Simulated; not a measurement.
A set of 12 reactions (carbene extrusion), with CCSD(T)/CBS values in kJ/mol:

| reaction | ΔE |
| --- | --- |
| `CCC(F)(F)F` → `CC(F)(F)F` + `[CH2]` (triplet) | 436.1 |
| `CCC(C)C(C)C` → `CC(C)C(C)C` + `[CH2]` (triplet) | 433.2 |
| `C[Si](Cl)(Cl)I` → `[CH2]` (triplet) + `Cl[SiH](Cl)I` | 495.7 |
| `FC(F)(F)C(Cl)Cl` → `Cl[C]Cl` + `FC(F)F` | 295.4 |
| `Cc1ccno1` → `[CH2]` (triplet) + `c1cnoc1` | 459.1 |
| `C[Se][Al]([F])[Cl]` → `[CH2]` (triplet) + `[F][Al]([Cl])[SeH]` | 426.2 |
| `[CH3][GeH]([Cl])[Cl]` → `[CH2]` (triplet) + `[Cl][GeH2][Cl]` | 485.4 |
| `C[Te][GeH3]` → `[CH2]` (triplet) + `[GeH3][TeH]` | 443.7 |
| `CB(N)N` → `NBN` + `[CH2]` (triplet) | 475.3 |
| `CO[Si](C)(O)Cl` → `[CH2]` (triplet) + `CO[SiH](O)Cl` | 490.8 |
| `CBNC` → `BNC` + `[CH2]` (triplet) | 478.5 |
| `C[CH2][In]([OH])[Cl]` → `[CH2]` (triplet) + `[CH3][In]([OH])[Cl]` | 425.1 |

Isolated molecules relaxed with PBE0-D4/def2-TZVP; ΔE leaves out vibrations. CCSD(T)/CBS is the MP2 limit (def2-TZVPP, def2-QZVPP) plus CCSD(T) − MP2 in def2-TZVPP, frozen cores. This one scheme is used for every species. Functionals use def2-TZVPP. B3LYP here is the variant with VWN-RPA as its local correlation; programs differ in this. Triplets are unrestricted, without spin–orbit coupling. Elements past krypton have def2 core potentials. For Ge, I, In, Se, Te outer-core shells are correlated without core-valence functions, which leaves a few kJ/mol of doubt a bond. Scalar relativity is left out up to krypton. Each species was taken in one conformer, which may not be the lowest.

Give the mean, mean absolute and largest difference (level minus CCSD(T)/CBS, kJ/mol) for: r2SCAN-D4, PBE0-D4, B3LYP-D4, ωB97X-V, ωB97M-V, r2SCAN, PBE0, B3LYP, HF/def2-TZVPP, CCSD(T)/def2-TZVPP, MP2/def2-QZVPP, SCS-MP2/def2-QZVPP, MP2/CBS(def2), CCSD/CBS(def2). (Best estimate.)

The program gave:
| level | mean | mean absolute | largest |
| --- | --- | --- | --- |
| r2SCAN-D4 | -20.5 | 20.8 | -27.8 |
| PBE0-D4 | -1.9 | 3.8 | 11.6 |
| B3LYP-D4 | -8.7 | 8.7 | -13.2 |
| ωB97X-V | 9.2 | 9.2 | 13.5 |
| ωB97M-V | 1.9 | 2.8 | 5.2 |
| r2SCAN | -22.6 | 22.6 | -29.5 |
| PBE0 | -8.3 | 8.6 | -14.6 |
| B3LYP | -20.5 | 20.5 | -30.6 |
| HF/def2-TZVPP | -141.0 | 141.0 | -158.5 |
| CCSD(T)/def2-TZVPP | -11.5 | 11.5 | -15.7 |
| MP2/def2-QZVPP | 10.5 | 10.5 | 23.8 |
| SCS-MP2/def2-QZVPP | 9.4 | 9.4 | 12.0 |
| MP2/CBS(def2) | 15.4 | 15.4 | 26.3 |
| CCSD/CBS(def2) | -10.4 | 10.9 | -13.1 |

The largest T1 diagnostic in the set is 0.020, for `Cl[C]Cl` (customary mark 0.02).

CCSD(T)/CBS is a level of theory with its own doubt, and the functionals carry their triple-zeta basis error, so these figures describe this set and don't rank the functionals.

Wall times of runs on species here (3 to 23 atoms): PBE0-D4/def2-TZVPP single point (26 runs), 0.5 to 12 s each on 2 to 4 threads, plus one NVIDIA H100 GPU for 3 of the runs; B97M-V/def2-TZVPP single point (24 runs), 1.1 to 12 s each on 2 to 4 threads, plus one NVIDIA H100 GPU for 2 of the runs; MP2/def2-QZVPP single point (23 runs), 3.5 to 33 s each on 2 to 4 threads, plus one NVIDIA H100 GPU for 5 of the runs; PBE0-D4/def2-TZVP vibrational analysis (22 runs), 1.9 s to 3.3 min each on 2 to 4 threads, plus one NVIDIA H100 GPU for one of the runs. They ran on various AMD EPYC, Arm Neoverse and Intel Xeon processors (where recorded). Some hosts and some GPUs were shared, and the program was a development build.
